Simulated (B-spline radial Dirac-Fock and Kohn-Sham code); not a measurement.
**Relativistic shifts of the levels of Rn⁶²⁺**

System: Rn⁶²⁺ in the configuration [Ar] 3d6.

Both columns are ΔSCF binding energies of the configuration average from a B-spline atomic structure program: non-relativistic Hartree-Fock with a point nucleus, and Dirac-Fock with a finite nucleus and the Coulomb interaction alone, averaged over the two j levels with weights 2j+1.

```csv
shell,Hartree-Fock (eV),Dirac-Fock (eV),shift (eV),shift (%)
1s,92083.6,103361.8,+11278.28,+12.25
2s,19233.7,22393.8,+3160.13,+16.43
2p,18710.2,19847.0,+1136.77,+6.08
3s,7442.8,8355.5,+912.68,+12.26
3p,7206.2,7598.4,+392.27,+5.44
3d,6828.1,6871.1,+42.99,+0.63
```

Relativity binds 1s, 2s, 2p, 3s, 3p, 3d more strongly, among those listed most of all 2s in relative terms.

Values without a named source are computed, but for edge energies of neutral atoms, which are taken from tables.
